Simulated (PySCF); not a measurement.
Isomers of C8H14OSi, mass 154.081 u with the commonest isotopes. Computed with PBE0/pcSseg-1 in PySCF (dipole) on a GFN2-xTB geometry, gas phase. One conformer each, none proved a minimum here; rigid rotors.

Task: Order these by rotational constant C, smallest first.
A. `[CH3:1][O:2]/[CH:3]=[CH:4]\[C@H:5]([CH3:6])[C:7]1=[CH:8][SiH2:9][CH2:10]1` with C1–O2–C3–C4 176°, C3–C4–C5–C6 -134°, C4–C5–C7–C8 111°
B. `[SiH3:1][O:2]/[C:3]1=[CH:4]/[CH2:5][CH2:6]/[CH:7]=[CH:8]\[CH2:9][CH2:10]1` with Si1–O2–C3–C4 1°, C3–C4–C5–C6 73°, C4–C5–C6–C7 -103°, C5–C6–C7–C8 73°, C7–C8–C9–C10 -73°
C. `[CH3:1][C:2]#[C:3][SiH2:4][O:5][CH2:6]/[CH:7]=[CH:8]/[CH2:9][CH3:10]` with C3–Si4–O5–C6 -57°, Si4–O5–C6–C7 179°, O5–C6–C7–C8 125°, C7–C8–C9–C10 118°
D. `[CH2:1]=[C:2]([CH3:3])[C@@:4]1([SiH3:5])[CH2:6][C@H:7]1[C:8]([CH3:9])=[O:10]` with C1–C2–C4–Si5 79°, C6–C7–C8–C9 -159°
E. `[CH:1]#[C:2][Si@:3]1([CH3:4])[CH2:5][C@@H:6]([CH2:7][O:8][CH3:9])[CH2:10]1` with C5–C6–C7–O8 55°, C6–C7–O8–C9 180°, C2–Si3–C5–C6 -119°, Si3–C5–C6–C7 -107°, C5–C6–C10–Si3 -11°, C2–Si3–C10–C6 119°

Result: C (295.0 MHz), A (497.6 MHz), B (558.4 MHz), E (581.8 MHz), D (754.5 MHz).

Task: Order these by rotational constant B, smallest first.
A. `[CH:1]#[C:2][Si@:3]1([CH3:4])[CH2:5][C@@H:6]([CH2:7][O:8][CH3:9])[CH2:10]1` with C5–C6–C7–O8 55°, C6–C7–O8–C9 180°, C2–Si3–C5–C6 -119°, Si3–C5–C6–C7 -107°, C5–C6–C10–Si3 -11°, C2–Si3–C10–C6 119°
B. `[CH3:1][O:2]/[CH:3]=[CH:4]\[C@H:5]([CH3:6])[C:7]1=[CH:8][SiH2:9][CH2:10]1` with C1–O2–C3–C4 176°, C3–C4–C5–C6 -134°, C4–C5–C7–C8 111°
C. `[CH2:1]=[C:2]([CH3:3])[C@@H:4]1[CH2:5][C@@H:6]([CH:7]=[O:8])[CH2:9][SiH2:10]1` with C1–C2–C4–C5 6°, C5–C6–C7–O8 88°, C2–C4–C5–C6 -162°, C4–C5–C6–C7 -64°, C5–C6–C9–Si10 -42°, C6–C9–Si10–C4 19°
D. `[CH3:1][C:2]#[C:3][SiH2:4][O:5][CH2:6]/[CH:7]=[CH:8]/[CH2:9][CH3:10]` with C3–Si4–O5–C6 -57°, Si4–O5–C6–C7 179°, O5–C6–C7–C8 125°, C7–C8–C9–C10 118°
E. `[CH2:1]=[C:2]([CH3:3])[C@@:4]1([SiH3:5])[CH2:6][C@H:7]1[C:8]([CH3:9])=[O:10]` with C1–C2–C4–Si5 79°, C6–C7–C8–C9 -159°

Result: D (319.8 MHz), B (620.9 MHz), A (672.4 MHz), C (818.9 MHz), E (918.8 MHz).

Task: Order these by dipole moment, largest first.
A. `[CH:1]#[C:2][Si@:3]1([CH3:4])[CH2:5][C@@H:6]([CH2:7][O:8][CH3:9])[CH2:10]1` with C5–C6–C7–O8 55°, C6–C7–O8–C9 180°, C2–Si3–C5–C6 -119°, Si3–C5–C6–C7 -107°, C5–C6–C10–Si3 -11°, C2–Si3–C10–C6 119°
B. `[SiH3:1][O:2]/[C:3]1=[CH:4]/[CH2:5][CH2:6]/[CH:7]=[CH:8]\[CH2:9][CH2:10]1` with Si1–O2–C3–C4 1°, C3–C4–C5–C6 73°, C4–C5–C6–C7 -103°, C5–C6–C7–C8 73°, C7–C8–C9–C10 -73°
C. `[CH2:1]=[C:2]([CH3:3])[C@@:4]1([SiH3:5])[CH2:6][C@H:7]1[C:8]([CH3:9])=[O:10]` with C1–C2–C4–Si5 79°, C6–C7–C8–C9 -159°
D. `[CH3:1][C:2]#[C:3][SiH2:4][O:5][CH2:6]/[CH:7]=[CH:8]/[CH2:9][CH3:10]` with C3–Si4–O5–C6 -57°, Si4–O5–C6–C7 179°, O5–C6–C7–C8 125°, C7–C8–C9–C10 118°
E. `[CH3:1][O:2]/[CH:3]=[CH:4]\[C@H:5]([CH3:6])[C:7]1=[CH:8][SiH2:9][CH2:10]1` with C1–O2–C3–C4 176°, C3–C4–C5–C6 -134°, C4–C5–C7–C8 111°

Result: E (2.44 D), C (2.20 D), D (2.05 D), A (1.58 D), B (0.42 D).

| SMILES | point group | Ia (u·Å²) | Ib (u·Å²) | Ic (u·Å²) | κ | μa (D) | μb (D) | μc (D) |
| --- | --- | --- | --- | --- | --- | --- | --- | --- |
| C#C[Si@]1(C)C[C@@H](COC)C1 | Cs | 220.26 | 751.64 | 868.65 | -0.89 | 1.57 | 0.09 | 0.01 |
| C=C(C)[C@@]1([SiH3])C[C@H]1C(C)=O | C1 | 339.69 | 550.06 | 669.84 | -0.55 | 0.68 | 2.07 | 0.23 |
| [SiH3]O/C1=C/CC/C=C\CC1 | C1 | 220.53 | 763.32 | 905.04 | -0.88 | 0.13 | 0.40 | 0.05 |
| CC#C[SiH2]OC/C=C/CC | C1 | 174.51 | 1580.45 | 1713.06 | -0.98 | 0.74 | 1.78 | 0.71 |
| C=C(C)[C@@H]1C[C@@H](C=O)C[SiH2]1 | C1 | 263.04 | 617.11 | 661.22 | -0.91 | 0.46 | 1.91 | 0.69 |
| CO/C=C\[C@H](C)C1=C[SiH2]C1 | C1 | 282.24 | 814.00 | 1015.63 | -0.81 | 2.29 | 0.64 | 0.52 |

Time and hardware: 6 timed runs behind this (PBE0/pcSseg-1 NMR shielding; inputs of 24 atoms) took 1.8 to 3.2 min of wall time each (median 2.2 min), on one thread of various Arm Neoverse and Intel Xeon processors (where recorded). Some hosts were shared, so the times are rough.
